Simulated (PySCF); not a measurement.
Si(H)(NH2) (H3NSi), SMILES [SiH]N (connectivity only; charge and spin as stated), neutral, multiplicity 1. Atoms are numbered in the order given.

```xyz
5

Si     0.1137     0.6782     0.0000
H     -1.3987     0.9083     0.0000
N     -0.0169    -1.0304     0.0000
H     -0.8728    -1.5650     0.0000
H      0.7981    -1.6255     0.0000
```

Geometry optimised at B3LYP-D3(BJ)/def2-TZVP.

Level of theory: M06-2X/def2-TZVPD (PySCF).

ESP charges are fitted to the potential on shells at 1.4 to 2.0 van der Waals radii. Atomic charges (e):

| atom | IAO | ESP fit | meta-Löwdin |
|---|---|---|---|
| Si1 | 0.39 | -0.01 | 0.30 |
| H2 | -0.16 | -0.01 | -0.13 |
| N3 | -0.78 | -0.55 | -0.64 |
| H4 | 0.27 | 0.29 | 0.24 |
| H5 | 0.27 | 0.29 | 0.24 |
